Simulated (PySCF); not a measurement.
**A computed series MF2**

Computed with PySCF 2.14.0, PBE0, def2-SVP on the ligands, density fitting, scalar-relativistic core potentials, no spin-orbit coupling, vacuum. Each member is relaxed from one template within its symmetry. Distances are means of the shortest metal–ligand contacts, charges and spins Mulliken's; removal energies are rigid, with the ligand's formal charge and no counterpoise, so too large; for an anion taken off a cation in vacuum most of it is the attraction of opposite charges, and multiply charged cations can part far more cheaply with an electron moved from ligand to metal. lcecp potentials hold a fixed number of 4f electrons in the core, out of states, spins and gaps.

| metal | basis on the metal | point group | M–F (Å) | charge on M (e) | dipole (D) | removal of one F (eV) | strongest infrared band, degenerate modes summed (cm⁻¹) | unstable modes (below −25 cm⁻¹) |
| --- | --- | --- | --- | --- | --- | --- | --- | --- |
| La | lcecp-0-SVP with ECP47 | C2v | 2.191 | 1.07 | 6.58 | 9.49 | 492 | 0 |
| Nd | lcecp-0-SVP with ECP50 | C2v | 2.148 | 1.05 | 6.48 | 9.67 | 495 | 0 |
| Eu | lcecp-0-SVP with ECP53 | C2v | 2.119 | 1.05 | 6.33 | 9.81 | 501 | 0 |
| Yb | lcecp-0-SVP with ECP60 | C2v | 2.080 | 1.09 | 5.65 | 10.11 | 512 | 0 |
| Hg | def2-SVP with ECP60 | D∞h | 1.917 | 0.87 | 0.00 | 12.44 | 670 | 0 |
| Ra | CRENBL with ECP78 | C2v | 2.298 | 1.17 | 7.77 | 9.03 | 445 | 0 |

Q: What does the calculation give for Dy, lcecp-0-SVP with ECP56?

A: point group: C2v, M–F (Å): 2.096, charge on M (e): 1.06, dipole (D): 6.10, removal of one F (eV): 9.95, strongest infrared band, degenerate modes summed (cm⁻¹): 505, unstable modes (below −25 cm⁻¹): 0.
```xyz
3

Dy    0.0000    0.0000   -0.2107
F     1.8592    0.0000    0.7578
F    -1.8592    0.0000    0.7578
```

From La to Yb the M–F distance shrinks by 0.11 Å, the lanthanide contraction, and the energy to remove one F rises by 0.62 eV.

One start shape was tried for each, so a minimum needn't be the lowest isomer. Oxidation states forced by the potential, rare, strongly oxidising or of another configuration in reality: LaF2, NdF2, DyF2.

Time and hardware: 28 timed runs behind this (inputs of 3 atoms) needed 0.2 to 10 s of wall time each (median 4.1 s), on 2 threads of various Arm Neoverse and Intel Xeon processors. The hosts were shared with other jobs, which can slow a run.
